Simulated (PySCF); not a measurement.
C4H12Al2F2, neutral, multiplicity 1. Atoms are numbered in the order given.

```xyz
20

Al     0.0000     0.0000     1.4207
Al     0.0000     0.0000    -1.4207
F     -1.1879     0.0000     0.0000
C      0.0000     1.7520     2.2629
H      0.8852     1.8934     2.9053
H      0.0000     2.5655     1.5194
H     -0.8852     1.8934     2.9053
C      0.0000    -1.7520     2.2629
H      0.8852    -1.8934     2.9053
H     -0.8852    -1.8934     2.9053
H      0.0000    -2.5655     1.5194
F      1.1879     0.0000     0.0000
C      0.0000     1.7520    -2.2629
H      0.8852     1.8934    -2.9053
H     -0.8852     1.8934    -2.9053
H      0.0000     2.5655    -1.5194
C      0.0000    -1.7520    -2.2629
H      0.8852    -1.8934    -2.9053
H      0.0000    -2.5655    -1.5194
H     -0.8852    -1.8934    -2.9053
```

The structure is a stationary point at PBE0-D3(BJ)/def2-SVP. The isomer is the one that the SMILES or the coordinates give; other isomers of the formula were not compared.

These are ωB97X/def2-SVP (PySCF) values and carry that method's errors.

Symmetry labels are those of the subgroup D2h that the program uses (full group D2h).

List the valence orbital energies around the gap with their symmetry. (The exact figures need the calculation; the answer reports its results.)


```json
[
 {"orbital": "HOMO−7", "symmetry": "B2u", "energy (eV)": "-13.29"},
 {"orbital": "HOMO−6", "symmetry": "Au", "energy (eV)": "-13.29"},
 {"orbital": "HOMO−5", "symmetry": "B1g", "energy (eV)": "-13.24"},
 {"orbital": "HOMO−4", "symmetry": "B3g", "energy (eV)": "-13.19"},
 {"orbital": "HOMO−3", "symmetry": "Ag", "energy (eV)": "-12.20"},
 {"orbital": "HOMO−2", "symmetry": "B1u", "energy (eV)": "-11.63"},
 {"orbital": "HOMO−1", "symmetry": "B3g", "energy (eV)": "-10.30"},
 {"orbital": "HOMO", "symmetry": "B2u", "energy (eV)": "-10.13"},
 {"orbital": "LUMO", "symmetry": "Ag", "energy (eV)": "2.70"},
 {"orbital": "LUMO+1", "symmetry": "B3u", "energy (eV)": "2.91"},
 {"orbital": "LUMO+2", "symmetry": "B1u", "energy (eV)": "3.39"},
 {"orbital": "LUMO+3", "symmetry": "B2g", "energy (eV)": "4.02"}
]
```
